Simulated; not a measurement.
Consider the cleavage of the Si–Si bond: `B[SiH2][SiH](C)F` + `O[SiH2]F` → `B[SiH2]O[SiH2]F` + `C[SiH2]F`.

Gas-phase electronic energies from the program, PBE0-D4/def2-TZVP geometries. CCSD(T)/CBS adds triple-zeta CCSD(T) − MP2 to the extrapolated MP2 energy (def2 sets, frozen cores). DFT in def2-TZVPP. B3LYP here is the variant with VWN-RPA as its local correlation; programs differ in this. One conformer a species, not always the lowest.

```
         level  ΔE (kcal/mol)
           PBE          -16.2
        r2SCAN          -21.1
         B3LYP          -23.7
MP2/def2-TZVPP          -25.0
```

**Question.** What does CCSD(T)/CBS give? (Best estimate.)

**Answer.** Computed: -23.7 kcal/mol. The listed levels differ from it by 7.5, 2.6, 0.0, -1.3 kcal/mol.

Largest T1 diagnostic among the species: 0.013.

In def2-TZVPP, CCSD(T) changes the Hartree–Fock value by +8.1 kcal/mol (the triples alone add +1.3 kcal/mol) and MP2 changes it by +6.8 kcal/mol. From PBE to PBE0 (25 % exact exchange), in def2-TZVPP and without D4, ΔE moves by −2.8 kcal/mol.

CCSD(T)/CBS has its own doubt, a few kJ/mol and more with outer-core shells, so smaller differences from it don't rank the levels.

Wall-clock times of runs on species here: CCSD(T)/def2-TZVPP single point (4 runs), 1.9 s to 2.8 min each. They ran on 2 to 4 threads of various AMD EPYC and Arm Neoverse processors (where recorded), plus one NVIDIA H100 GPU for one of the runs. Some shared hosts and GPUs; development build.
